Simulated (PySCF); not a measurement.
# Telling isomers of C$_{3}$H$_{10}$BN apart by NMR

Theoretical values (PySCF 2.14.0 with density-fitted response routines): structure optimised with PBE0-D3(BJ)/def2-SVP, couplings computed with B3LYP/pcJ-1 (spin–dipole term left out of most H,H and C,H couplings), NMR shieldings at PBE0/pcSseg-1/GIAO. In vacuum, a single conformation, rapidly exchanging positions averaged, non-relativistic Hamiltonian.

Scale: TMS for 1H (31.27 ppm), 13C (184.41 ppm) (reference shieldings calculated alike). Multiplet labels drop J under 1 Hz and among equivalent protons, and merge close values. Unscaled 3J(H,H) run several per cent high. Couplings to H on boron are left out. Carbons bonded to boron are broad in practice. Shifts are as computed. Against solution values, carbons near 30 ppm lie about +2 ppm off and those near 130 ppm about +5 ppm. Of 1313 compounds with measured shifts, 239 miss one by over three times the rms of a fit or turn the order of signals round; such compounds aren't used in these exercises. Across acyclic CH2–CH2 and CH–CH2 bonds, 3J(H,H) assumes equally populated rotamers. OH and NH positions are gas-phase values without hydrogen bonding to other molecules.

(1) Tabulate the signals of `C=C[BH2-][NH2+]C`, `BNC(C)C` and their relative energies.

(2) What is the quickest way to tell C=C[BH2-][NH2+]C from BNC(C)C?

## Answers

(1) 
```tsv
SMILES	carbon types	δC	δH	E rel. (kcal/mol)
C=C[BH2-][NH2+]C	1×CH 1×CH2 1×CH3	166.0, 112.5, 33.1	7.03 (dd, 1H), 5.21 (dd, 1H), 4.47 (dd, 1H), 2.68 (br s, 2H), 2.64 (s, 3H), 2.55 (br, 2H)	33.4
BNC(C)C	1×CH 2×CH3	54.3, 27.9	4.66 (br, 2H), 4.33 (br s, 1H), 3.23 (sept, 1H), 1.15 (d, 6H)	0.0
```

Energies are electronic energies at PBE0/pcSseg-1 on these geometries, without zero-point or thermal terms, each for the one conformer computed, which needn't be the lowest.

(2) Count the carbon signals: 3 against 2. The first has an alkene CH at 166.0 ppm, the second an sp3 CH bonded to N at 54.3 ppm. In the proton spectra the most deshielded non-exchanging signals are 7.03 (dd, J = 21.6, 15.1 Hz, 1H) and 4.66 (br, 2H).

Wall times with 15 atoms in the input: PBE0/pcSseg-1 NMR shielding (2 runs), 8.8 to 16 s each; B3LYP/pcJ-1 indirect spin-spin coupling (2 runs), 27 to 42 s each. They ran on one thread of Arm Neoverse V2. This isn't a like-for-like benchmark. The hosts were shared, so the times are rough.
